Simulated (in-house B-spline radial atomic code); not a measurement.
How G0W0 and RPA depend on the start: Am²⁺

Configuration [Rn] 5f7, highest spin. Computed with a B-spline radial code for spherical atoms: all electrons, scalar-relativistic (spin-free one-electron X2C), finite nucleus, each spin shell either full or empty, empty states to l = 9 with an (l + 1/2)⁻⁴ tail; G0W0 by contour deformation at full frequency.

Without the two-electron picture change, the correlation of inner shells comes somewhat too large for so heavy an element.

```
          start  mean-field 5f up (eV)  G0W0 (eV)  QP weight  RPA correlation (Eh)
   Hartree-Fock                -23.955    -23.818      0.941                -8.187
       LDA VWN5                -17.375          ?          ?                     ?
            PBE                -17.221    -23.210      0.827               -8.7363
           PBE0                -19.088    -23.437      0.893               -8.5829
         r2SCAN                -17.311    -23.241      0.857               -8.6378
          HSE06                -18.670    -23.405      0.884                -8.596
B3LYP (VWN-RPA)                -18.621    -23.513      0.881               -8.6146
           SCAN                -17.187    -23.435      0.843               -8.6667
           TPSS                -17.121    -23.243      0.828               -8.7147
      BHandHLYP                -20.746    -23.652      0.914               -8.4436
      CAM-B3LYP                -20.399    -23.787      0.910               -8.5505
        LC-wPBE                -21.756          ?          ?                     ?
          wB97X                -21.423    -23.707      0.925               -8.5199
         PBEsol                -17.219    -23.227      0.834               -8.7386
           BLYP                -16.958    -23.255      0.779               -8.7388
        r2SCAN0                -19.198    -23.437      0.900               -8.5164
```

Question: What G0W0 level, weight and RPA correlation energy follow from the LC-wPBE start?

Answer: G0W0 level -23.807 eV, weight 0.925, RPA correlation -8.5532 hartree.

Question: What G0W0 level, weight and RPA correlation energy follow from the LDA VWN5 start?

Answer: G0W0 level -23.298 eV, weight 0.840, RPA correlation -8.7426 hartree.

Question: How much of the dependence on the start does G0W0 remove?

Answer: The mean-field levels span 7 eV and the G0W0 levels 0.608 eV. Against 21.7 ± 0.4 eV (NIST, semi-empirical) the G0W0 removal energies are off by +1.51 to +2.12 eV, with spin-orbit coupling, Breit and QED terms left out.

Run times: 12 timed runs behind this took 7.5 to 16 s of wall time each (median 9.4 s), on one thread (processor not recorded).
